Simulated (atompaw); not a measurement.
## Scattering properties, PAW (atompaw) potential for gadolinium

Gd, PAW, made with atompaw 4.2.0.5 (PBE, scalar-relativistic). Core [Xe], reference 4f7 5d1 6s2 6p0. Waves: 6s (bound): rc 3.00 bohr; 6s channel at 0.7 Ry: rc 3.00 bohr; 6p (bound, empty): rc 3.00 bohr; 6p channel at 1.6 Ry: rc 3.00 bohr; 5d (bound): rc 3.00 bohr; 5d channel at 4.75 Ry: rc 2.50 bohr; 4f (bound): rc 1.55 bohr; 4f channel at 0.35 Ry: rc 1.55 bohr. Local part: troulliermartins scheme with l = 4 at 0 Ry, radius 2.45 bohr. Core correction: smooth core density matched at 2.05 bohr. Augmentation charge: sinc compensation charge, radius 2.15 bohr; PAW radius 3.00 bohr; waves and projectors: custom rrkj gramschmidtortho.

The phase is arctan(r·u′/u) with u = r·R(r), unwrapped; energies in Ry, scanned from -3 to 5 Ry. A pole is an energy at which the radial function vanishes at the test radius. The pseudo phase is shifted by a multiple of π to meet the all-electron one at the reference energy, and phase errors are pseudo minus all-electron; the curves can meet again beyond the range given. Levels narrower than the energy grid can be missing from the lists of poles.

Q: For each channel, where are the poles, and over which energies does the pseudopotential scatter like the atom?

A:

```json
{"channel": "s", "radius (bohr)": "3.00", "reference energy (Ry)": "-0.30", "poles, all-electron": "2.13", "poles, pseudo": "2.07, 4.44", "unbroken range about the reference energy with phases within 0.05 rad": "below 2.9", "phase error 1 Ry above the reference energy (rad)": "-0.000"}
{"channel": "p", "radius (bohr)": "3.00", "reference energy (Ry)": "-0.10", "poles, all-electron": "-1.89, 3.39", "poles, pseudo": "-1.77, 3.37", "unbroken range about the reference energy with phases within 0.05 rad": "above -1.7", "phase error 1 Ry above the reference energy (rad)": "+0.000"}
{"channel": "d", "radius (bohr)": "3.00", "reference energy (Ry)": "-0.19", "poles, all-electron": "0.47", "poles, pseudo": "0.47", "unbroken range about the reference energy with phases within 0.05 rad": "the whole range", "phase error 1 Ry above the reference energy (rad)": "+0.002"}
{"channel": "f", "radius (bohr)": "3.00", "reference energy (Ry)": "-0.64", "poles, all-electron": "-0.61, 3.16", "poles, pseudo": "-0.61, 3.16", "unbroken range about the reference energy with phases within 0.05 rad": "the whole range", "phase error 1 Ry above the reference energy (rad)": "+0.000"}
```

Note: ghost states, extra bound levels that the all-electron valence spectrum of the same l lacks: s at -51.2 eV, p at -25.6 eV. A true bound ghost makes a file unfit for plane-wave use.

Phases in the s channel:

```csv
E (Ry),all-electron,pseudo
-3.00,1.371,1.360
-2.76,1.354,1.347
-2.52,1.337,1.332
-2.28,1.319,1.315
-2.04,1.297,1.294
-1.80,1.271,1.268
-1.56,1.237,1.235
-1.32,1.193,1.191
-1.08,1.131,1.130
-0.84,1.037,1.037
-0.60,0.883,0.883
-0.36,0.600,0.600
-0.12,0.073,0.073
0.12,-0.569,-0.570
0.36,-0.982,-0.982
0.60,-1.199,-1.199
0.84,-1.323,-1.323
1.08,-1.403,-1.403
1.32,-1.458,-1.459
1.56,-1.500,-1.502
1.80,-1.534,-1.536
2.04,-1.561,-1.567
2.28,-1.586,-1.595
2.52,-1.608,-1.625
2.76,-1.629,-1.659
3.00,-1.651,-1.708
3.24,-1.672,-1.804
3.48,-1.696,-2.225
3.72,-1.723,-4.288
3.96,-1.754,-4.587
4.20,-1.794,-4.669
4.44,-1.846,-4.712
4.68,-1.921,-4.742
4.92,-2.039,-4.765
```

Cost: the atompaw run behind this needed 9.7 s of wall time on one thread (processor not recorded).
